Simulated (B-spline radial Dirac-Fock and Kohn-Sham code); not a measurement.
# Anomalous scattering factors of Rf, 22.1629 keV to 79.22 keV

Calculated with a radial atomic solver, using the dispersion relation over Dirac-Hartree-Slater subshell photoionisation cross sections, with the Kissel-Pratt high-energy constant (isolated atom, no bound-bound lines or fine structure). The forward scattering factor is f₀ + f′ + i f″.

The run's input, task.json:

```json
{"items": [{
  "Z": 104,
  "q": 0,
  "cfg": [[1, 0, 2], [2, 0, 2], [2, 1, 6], [3, 0, 2], [3, 1, 6], [3, 2, 10], [4, 0, 2], [4, 1, 6], [4, 2, 10], [4, 3, 14], [5, 0, 2], [5, 1, 6], [5, 2, 10], [5, 3, 14], [6, 0, 2], [6, 1, 6], [6, 2, 2], [7, 0, 2]],
  "A": 267,
  "rrms": 5.9532,
  "do": "dispersion",
  "hv": [593.9, 630.1, 738.3, 789.1, 825.7, 1000.0, 1194.0, 1253.6, 1366.0, 1486.9, 2000.0, 2700.0, 2984.4, 4000.0, 4510.9, 5414.7, 5503.0, 5706.0, 6000.0, 6403.9, 6930.3, 8047.8, 9168.0, 9251.7, 9309.0, 9348.0, 10580.0, 10780.0, 12000.0, 15000.0, 16260.0, 17479.3, 22162.9, 24209.8, 25980.0, 29070.0, 30000.0, 40000.0, 43080.0, 44670.0, 69880.0, 72070.0, 73370.0, 79220.0]
}]}
```

Run with: `python xray2_run.py task.json out`

Edges near this range: L1 31035.3 eV, L2 30163.6 eV, L3 22907.4 eV.

| hν (eV) | λ (Å) | f′ (e) | f″ (e) |
| --- | --- | --- | --- |
| 22162.9 | 0.5594 | -8.588 | 4.579 |
| 24209.8 | 0.5121 | -7.260 | 9.046 |
| 25980 | 0.4772 | -5.995 | 8.038 |
| 29070 | 0.4265 | -6.253 | 6.645 |
| 30000 | 0.4133 | -7.928 | 6.297 |
| 40000 | 0.3100 | -2.346 | 6.826 |
| 43080 | 0.2878 | -2.023 | 6.093 |
| 44670 | 0.2776 | -1.911 | 5.761 |
| 69880 | 0.1774 | -1.666 | 2.843 |
| 72070 | 0.1720 | ? | ? |
| 73370 | 0.1690 | -1.703 | 2.628 |
| 79220 | 0.1565 | -1.772 | 2.322 |

Q: What are f′ and f″ at 72070 eV?

A: f′ = -1.688 and f″ = 2.705 electrons. By the optical theorem f″ corresponds to a photoabsorption cross section 2 rₑ λ f″ = 2620 b.
